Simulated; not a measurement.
Reaction (ligand exchange at the Si–C bond): `BSC(=C)[SiH3]` + `[OH][GaH][F]` → `[F][GaH][O][SiH3]` + `BSC=C`

Computed with an electronic-structure code on PBE0-D4/def2-TZVP structures; ΔE is electronic, products minus reactants. CCSD(T)/CBS adds triple-zeta CCSD(T) − MP2 to the extrapolated MP2 energy (def2 sets, frozen cores). Functionals use def2-TZVPP. B3LYP here is the variant with VWN-RPA as its local correlation; programs differ in this. For Ga outer-core shells are correlated without core-valence functions, which leaves a few kJ/mol of doubt a bond. Scalar relativity is left out up to krypton. Each species was taken in one conformer, which may not be the lowest.

| level | ΔE (kJ/mol) | difference from CCSD(T)/CBS |
| --- | --- | --- |
| PBE-D4 | -87.4 | 14.4 |
| r2SCAN-D4 | -101.9 | -0.1 |
| PBE0-D4 | -94.9 | 6.9 |
| ωB97X-V | -104.7 | -2.9 |
| ωB97M-V | -102.9 | -1.1 |
| B2PLYP | -110.3 | -8.5 |
| r2SCAN | -103.2 | -1.4 |
| PBE0 | -99.1 | 2.7 |
| B3LYP | -113.0 | -11.2 |
| HF/def2-TZVPP | -136.8 | -35.0 |
| CCSD/def2-TZVPP | -109.2 | -7.4 |
| CCSD(T)/def2-TZVPP | -103.6 | -1.8 |
| MP2/def2-QZVPP | -101.7 | 0.1 |
| SCS-MP2/def2-QZVPP | -108.6 | -6.8 |
| HF/CBS(def2) | -138.1 | -36.3 |
| CCSD/CBS(def2) | -107.4 | -5.6 |
| CCSD(T)/CBS | -101.8 | 0 |

Largest T1 diagnostic among the species: 0.015.

From PBE to PBE0 (25 % exact exchange), in def2-TZVPP and without D4, ΔE moves by −6.8 kJ/mol. The D4 term adds +7.9 kJ/mol with B3LYP and +4.3 kJ/mol with PBE0; it sums over pairs of atoms, weighted by their polarisabilities, and B3LYP, whose exchange is more repulsive, gets the larger term. In def2-TZVPP, CCSD(T) changes the Hartree–Fock value by +33.2 kJ/mol (the triples alone add +5.6 kJ/mol) and MP2 changes it by +34.4 kJ/mol.

CCSD(T)/CBS has its own doubt, a few kJ/mol and more with outer-core shells, so smaller differences from it don't rank the levels.

Wall-clock times of runs on species here (5 to 12 atoms): PBE-D4/def2-TZVPP single point (4 runs), 2 to 3.4 s each on 2 to 4 threads; B97M-V/def2-TZVPP single point (3 runs), 5.5 to 8.5 s each on 2 threads; MP2/def2-QZVPP single point (4 runs), 11 to 32 s each on 2 to 4 threads; PBE0-D4/def2-TZVP vibrational analysis (3 runs), 32 s to 1.8 min each on 2 threads, plus one NVIDIA H100 GPU for one of the runs. They ran on various AMD EPYC and Arm Neoverse processors (where recorded). Some hosts and some GPUs were shared with other jobs. The program was a development build.
